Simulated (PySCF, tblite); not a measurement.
Isomers of C6H6ClO (doublet state), one GFN2-xTB conformer each. Single-point energies are computed at B3LYP/pcH-1 (PySCF, gas phase, no added dispersion term), electronic only. GFN2-xTB treats the open shell by occupation alone, and not every SCF solution was tested for stability.

Question: Rank them by B3LYP/pcH-1 energy, lowest first (kJ/mol).
A. `[CH3:1][O:2][C:3]1=[CH:4][C:5]([Cl:6])=[C:7][CH2:8]1` (doublet state) with C1–O2–C3–C4 2°
B. `[CH3:1][O:2][C:3]1=[CH:4][C:5]([Cl:6])=[CH:7][CH:8]1` (doublet state) with C1–O2–C3–C4 0°

Answer: B (0.0), A (182.2).

GFN2-xTB itself gives, in the same order: 0.0, 189.8. Both levels put the same isomer lowest.

What happens when harmonic zero-point energies from GFN2-xTB frequencies are added?

```json
{"SMILES": "COC1=CC(Cl)=C[CH]1", "ZPE (kJ/mol)": "265.5", "electronic (kJ/mol)": "0.0", "with ZPE (kJ/mol)": "0.0"}
{"SMILES": "COC1=CC(Cl)=[C]C1", "ZPE (kJ/mol)": "262.9", "electronic (kJ/mol)": "182.2", "with ZPE (kJ/mol)": "179.6"}
```

The zero-point energies span 2.6 kJ/mol. The order is unchanged.

Wall time of the runs with 14 atoms in the input: PySCF (2 runs), 87 s to 2.8 min each. They ran on one thread of Arm Neoverse V2 or Intel Xeon at 2.5 GHz. The times give a sense of scale. The hosts were shared with other jobs.
